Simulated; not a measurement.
Values are calculated unless marked as measured or tabulated.
Lu II, 70 electrons, occupied as [Xe] 4f14 6s2.

Level of theory: scalar-relativistic Kohn-Sham, LDA (Slater exchange, Perdew-Wang correlation), spin-polarised, spherical densities, point nucleus (a radial shooting solver on a logarithmic mesh with Libxc functionals).

Energy parts (eV):
part                      energy
total                 -396043.25
kinetic                432705.99
electron-nucleus      -975625.01
Hartree                154796.04
exchange-correlation    -7920.27

Orbitals (lengths in bohr, moments of r in powers of bohr; <r^-3> diverges for s and p1/2):
orbital,occ.,eigenvalue (eV),<r^-3>
1s,2,-63200.40,-
2s,2,-10766.78,-
2p,6,-9476.490,16850
3s,2,-2446.297,-
3p,6,-2059.166,3695
3d,10,-1593.647,483.3
4s,2,-493.4885,-
4p,6,-366.4074,845.3
4d,10,-200.6650,93.31
5s,2,-70.2148,-
5p,6,-40.6522,108.4
4f,14,-18.7698,13.93
6s,2,-11.2879,-

The highest occupied level is 6s at -11.288 eV. Summed over all electrons, <r^2> = 56.04 bohr^2, which gives a Langevin (diamagnetic) susceptibility term of -44.4 x 10^-6 cm^3/mol. The density falls to 0.001 e/bohr^3 at r = 4.61 bohr.

Cost: the calculation behind this took 0.33 s of wall time on one thread (processor not recorded).
